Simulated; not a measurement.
Exchange energies: the exact (Fock) value of the Kohn-Sham orbitals and density-functional approximations, as 100 (|E| - |E exact|)/|E exact|, negative where the magnitude is too small. Species: Ar [Ar]; Tb4+ [Xe] 4f7; Mg [Ne] 3s2. All-electron calculation, non-relativistic Kohn-Sham, r2SCAN, spin-polarised, spherical densities, point nucleus; meta-GGA in the generalised Kohn-Sham scheme. Program: a radial shooting solver on a logarithmic mesh with Libxc functionals. Every spin shell is full or empty, so the densities are truly spherical. Functionals are evaluated on that one density, not self-consistently.

functional,Ar,Tb4+,Mg
exact (hartree),-30.1723,-241.446,-15.9752
LDA,-7.64,-4.22,-8.56
PBEsol,-3.41,-1.95,-3.62
PW91,-0.15,+0.09,-0.01
PW86,+0.39,-0.23,+0.78
OPTX,+0.06,+1.65,+0.06
WC,-1.55,-0.66,-1.64
EV93,+0.95,-0.36,+1.89
TPSS,+0.15,-0.30,+0.42
r2SCAN,+0.03,-0.09,+0.14
MS2,+0.02,-0.58,+0.34
Tao-Mo,-0.22,-0.76,+0.16
MVS,-0.16,+0.12,-0.10

Run times: 3 timed runs behind this took 0.11 to 0.22 s of wall time each, on one thread (processor not recorded).
